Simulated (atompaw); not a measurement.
## LDA (PW92) PAW (atompaw) dataset for tungsten (W), scalar-relativistic all-electron reference.

```json
{
 "Element": "W",
 "Generator": "atompaw 4.2.0.5",
 "Type": "PAW",
 "Functional": "LDA (PW92)",
 "Relativity": "scalar-relativistic",
 "Frozen core": "[Kr] 4d10 4f14 5s2",
 "Valence charge": "12",
 "Reference configuration": "5p6 5d4 6s1 6p0 (charge +1)",
 "Partial waves": "6s (bound): rc 2.30 bohr; 6s channel at -0.55 Ry: rc 2.25 bohr; 5p (bound): rc 1.95 bohr; 6p (bound, empty): rc 2.30 bohr; 5d (bound): rc 2.30 bohr; 5d channel at 0.65 Ry: rc 2.30 bohr",
 "Local potential": "troulliermartins scheme with l = 3 at 0 Ry, radius 1.55 bohr",
 "Core correction": "smooth core density matched at 2.30 bohr",
 "Augmentation charge": "sinc compensation charge, radius 2.25 bohr; PAW radius 2.30 bohr; waves and projectors: modrrkj vanderbiltortho"
}
```

All-electron outer shells of the reference configuration (LDA (PW92), scalar-relativistic, ld1.x):

```tsv
shell	level (eV)	outermost node (bohr)	outermost maximum (bohr)
5p	-50.97	0.57	1.09
4f	-41.03	–	0.43
6s	-12.48	1.28	2.54
5d	-11.99	0.63	1.49
6p	-6.99	1.52	3.31
```

**Question.** Is a potential produced?

**Answer.** No. atompaw 4.2.0.5 stopped with "atompaw: The overlap operator has at least one negative eigenvalue!": the overlap operator built from these waves and projectors is not positive definite.

Time and hardware: the atompaw run behind this lasted 17 s of wall time on one thread (processor not recorded).
